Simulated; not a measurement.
Values are calculated unless marked as measured or tabulated.
All-electron atom: Pu V in [Rn] 5f4.

Code: a radial shooting solver on a logarithmic mesh with Libxc functionals. Model: scalar-relativistic Kohn-Sham, LDA (Slater exchange, Perdew-Wang correlation), spin-unpolarised, spherical densities, point nucleus.

Energy parts (hartree):
total: -29553.6442
kinetic: 35132.4085
electron-nucleus: -75036.3798
Hartree: 10825.1911
exchange-correlation: -474.8640

Orbitals (lengths in bohr, moments of r in powers of bohr):
1s: occ. 2; eigenvalue (hartree) -4496.803; <r^4> 1.740e-07; <1/r> 128.0; <r> 0.01321; <r^2> 0.0002458
2s: occ. 2; eigenvalue (hartree) -849.0605; <r^4> 0.00002360; <1/r> 30.15; <r> 0.05545; <r^2> 0.003664
2p: occ. 6; eigenvalue (hartree) -699.8708; <r^4> 0.00002201; <1/r> 24.82; <r> 0.05201; <r^2> 0.003318
3s: occ. 2; eigenvalue (hartree) -217.0389; <r^4> 0.0008321; <1/r> 11.08; <r> 0.1431; <r^2> 0.02348
3p: occ. 6; eigenvalue (hartree) -175.8790; <r^4> 0.001010; <1/r> 9.593; <r> 0.1480; <r^2> 0.02542
3d: occ. 10; eigenvalue (hartree) -141.4656; <r^4> 0.0007818; <1/r> 8.880; <r> 0.1347; <r^2> 0.02120
4s: occ. 2; eigenvalue (hartree) -57.14568; <r^4> 0.01664; <1/r> 4.844; <r> 0.3093; <r^2> 0.1079
4p: occ. 6; eigenvalue (hartree) -43.71950; <r^4> 0.02341; <1/r> 4.232; <r> 0.3343; <r^2> 0.1268
4d: occ. 10; eigenvalue (hartree) -30.66432; <r^4> 0.02920; <1/r> 3.823; <r> 0.3464; <r^2> 0.1380
4f: occ. 14; eigenvalue (hartree) -16.96663; <r^4> 0.03239; <1/r> 3.484; <r> 0.3404; <r^2> 0.1354
5s: occ. 2; eigenvalue (hartree) -14.04020; <r^4> 0.2895; <1/r> 2.207; <r> 0.6380; <r^2> 0.4549
5p: occ. 6; eigenvalue (hartree) -9.82319; <r^4> 0.4801; <1/r> 1.897; <r> 0.7194; <r^2> 0.5806
5d: occ. 10; eigenvalue (hartree) -5.50737; <r^4> 0.9546; <1/r> 1.583; <r> 0.8384; <r^2> 0.7974
5f: occ. 4; eigenvalue (hartree) -1.59340; <r^4> 5.925; <1/r> 1.068; <r> 1.226; <r^2> 1.787
6s: occ. 2; eigenvalue (hartree) -3.30733; <r^4> 6.285; <1/r> 0.9613; <r> 1.376; <r^2> 2.110
6p: occ. 6; eigenvalue (hartree) -2.24505; <r^4> 13.61; <1/r> 0.7789; <r> 1.661; <r^2> 3.080

The highest occupied level is 5f at -43.359 eV. For comparison, the ionisation energy in NIST's Atomic Spectra Database is 49 eV (theoretical). In exact Kohn-Sham theory the highest level is minus the ionisation energy, but local and semilocal functionals leave it too shallow, through self-interaction and a potential that decays too fast; potentials with the right tail come closer. The density falls to 0.001 e/bohr^3 at r = 3.35 bohr.

Beside tabulated values, note that spin-unpolarised runs miss the spin-polarisation part of the exchange energy of open shells, and scalar-relativistic runs lack spin-orbit coupling.

The run behind this took 0.24 s on one thread (processor not recorded).
